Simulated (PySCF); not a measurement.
**Radial density of Sg⁶¹⁺ (seaborgium, charge +61)**

r2SCAN, [Kr] 4d9, 2D determinant. All numbers are calculated (PySCF 2.14, the spin-free X2C one-electron Hamiltonian (Gaussian nucleus), in an uncontracted even-tempered set (18 s from 9.5 bohr⁻², ratio 2.5; 14 p from 12 bohr⁻², ratio 2.5; 8 d from 12 bohr⁻², ratio 2.5; 4 f from 59 bohr⁻², ratio 2.7; 3 g from 88 bohr⁻², ratio 2.7)).

| r (bohr) | 4πr²ρ (e/bohr) | 4πr²(ρα − ρβ) |
| --- | --- | --- |
| 0.0110 | 143.0 | 0.0045 |
| 0.0186 | 157.1 | 0.0502 |
| 0.0312 | 217.7 | 0.3833 |
| 0.0525 | 175.5 | 1.5908 |
| 0.0884 | 202.4 | 1.7880 |
| 0.149 | 109.1 | 0.2616 |
| 0.250 | 97.60 | 5.1906 |
| 0.421 | 12.82 | 0.8024 |
| 0.707 | 0.04494 | 0.0035 |

Densities and radii are taken from the X2C orbitals without a picture-change correction, which distorts them close to the nucleus.

Spin-orbit coupling, absent here, splits the open shell strongly.
